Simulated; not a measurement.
Results of a calculation; reference values are marked as such.
Species: Pu LXXXVI. Configuration: [He] 2s2 2p5.

Code: a radial shooting solver on a logarithmic mesh with Libxc functionals. Model: non-relativistic Kohn-Sham, LDA (Slater exchange, Perdew-Wang correlation), spin-unpolarised, spherical densities, point nucleus; relativity is left out, which matters for an element this heavy.

Energy parts (eV):
| part | energy |
|---|---|
| total | -432574.96 |
| kinetic | 432545.65 |
| electron-nucleus | -883058.36 |
| Hartree | 21551.37 |
| exchange-correlation | -3613.62 |

Orbitals (lengths in bohr, moments of r in powers of bohr; <r^-3> diverges for s and p1/2; r(90%) holds 90 % of the orbital's charge):
orbital  occ.  eigenvalue (eV)  <r^-3>  r(90%)       <r^4>
1s          2        -114014.4       -  0.0285   2.991e-07
2s          2        -26606.12       -   0.101  0.00004262
2p          5        -26195.48   31310  0.0891  0.00002598

The highest occupied level is 2p at -26195 eV. Summed over all electrons, <r^2> = 0.02942 bohr^2, which gives a Langevin (diamagnetic) susceptibility term of -0.0233 x 10^-6 cm^3/mol.

Cost: the run behind this took 0.03 s (wall time) on one thread (processor not recorded).
